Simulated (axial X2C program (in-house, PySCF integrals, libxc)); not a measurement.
**Density and ELF of SgSi**

Calculated with an in-house relativistic program for diatomic molecules. Two-component (2c) means X2C with spin–orbit coupling and atomic mean-field two-electron Coulomb and Gaunt terms. Basis: Sg dyall-cv3z [15s16p12d9f4g], Si dyall-v3z [8s7p2d1f] (cores contracted in-house); Gaussian nuclei, density fitting, unrestricted open shells. Masses: Sg 269 u (mass number), Si 27.977 u.

PBE0, 2c, state Ω = 1 (⟨Sz⟩ = -0.76, ⟨Lz⟩ = 1.76 at PBE0); Sg at z = 0, Si at z = 2.284 Å.

The maps cover the half plane through the axis: z from -2.4 to 4.5 Å along the bond, ρ from 0.15 to 2.25 Å away from it (steps of 0.3 Å, the bottom row nearest the axis).

log10 of the density in e/bohr³:

digits 0 to 9 span -4.12 to 2.14 evenly
```
000111222222222221111000
011122222222222222221100
011223333333333333222110
112233344433333333332211
122334444444444444333221
122344556554444444433221
123345677765444555443321
123345689865545786443322
```

Electron localisation function (collinear form, no current term, damped to 0 at low density):

digits 0 to 9 span 0.00 to 1.00 evenly
```
000011111111122222210000
001223322223334444432100
012334333334555666765310
012343332335667778887631
023333333234677778998762
122333344434675215899874
122223545443550340599985
122224466643431875199986
```

Axial spin density in 10⁻³ e/bohr³:

digits 0 to 9 span -10.71 to 10.71 evenly, values beyond are clipped
```
544444444445555555555555
544444444444555555555555
544444322344556665555444
544443100024567776554444
544432000003568987544444
444420000000358996444444
444310008000015654223444
444300000000002494113444
```

Occupations by symmetry block were frozen at the best pattern of an incomplete PBE0 search. Density functionals use the spin component along the axis (collinear). Other states lie close and PBE0, whose exact exchange favours high spin, may order them wrongly; the determinant shown need not be the ground state. The nearest other 2c determinant of the search, Ω = 2, lies 0.36 eV up at the distance of the search. Without a current term, density functionals place determinants with orbital angular momentum somewhat too high. With several unpaired electrons one determinant need not be a pure state. The determinant is spin-polarised beyond a pure state at some levels (its spin-free form has ⟨S²⟩ too high), which makes Re and μ there less reliable.

The run behind this (2 atoms in its input) took 33 s (wall time) on 2 threads of Intel Xeon Platinum 8488C (Sapphire Rapids). The host was shared with other jobs, which can slow a run.
